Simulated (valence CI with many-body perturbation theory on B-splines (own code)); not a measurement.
**Rf99+ in brief**

Computed by relativistic CI+MBPT: three valence electrons over a frozen Dirac-Fock core [He], radial functions for each j: 9 s, 9 p, 8 d, 6 f, 3 g, 1 h, with the one-electron correlation potential Σ1, the two-electron term Σ2, the three-electron term Σ3, Breit, model QED; selected CI, second order for the rest, scaled by the run's own slope (own B-spline code, finite nucleus).

No measured spectrum was set against this ion. As an estimate, large intervals hold to a few tenths of a per cent, small ones and those within an open d or f shell to about a per cent.

Levels are named by their leading jj configuration (3d3/2^4 stands for four electrons in 3d with j = 3/2), which in mixed levels can hold well under half, so a name can repeat and another be missing.

Rates and lifetimes use the calculated energies. Strong lines usually hold to 10 to 20 %, long lifetimes can be off by a factor of two.

What is the ground level?

(2s^2 2p1/2) J=1/2, composition 100 % 2s²2p ²P°, g = 0.550.

What is the ionisation energy?

43379 eV; NIST lists 43400 ± 500 eV (theoretical).

Among levels below 28892 eV, which E1 lines absorb most strongly from the ground level?

to (2s^2 3d3/2) J=3/2 at 0.04510 nm, f = 0.432; to (2s 2p1/2 2p3/2) J=3/2 at 0.1523 nm, f = 0.340; to (2s 2p1/2 3p1/2) J=3/2 at 0.04866 nm, f = 0.184.

How well does LS coupling describe the low levels?

Among the lowest 20 levels the leading LS term, summed over configurations, holds 76 % on average. For single configurations the figures are 75 % in LS and 100 % in jj coupling. Terms mix most in the J = 1/2 level at 498 eV, where the leading one holds 46 %.

What are the static dipole polarisabilities of the lowest levels?

(2s^2 2p1/2) J=1/2 2.36e-05 bohr³, of which the core gives 3.60e-08.

Timing: the run behind this took 8.3 s of wall time on one thread of Arm Neoverse V2. The host was shared with other jobs.
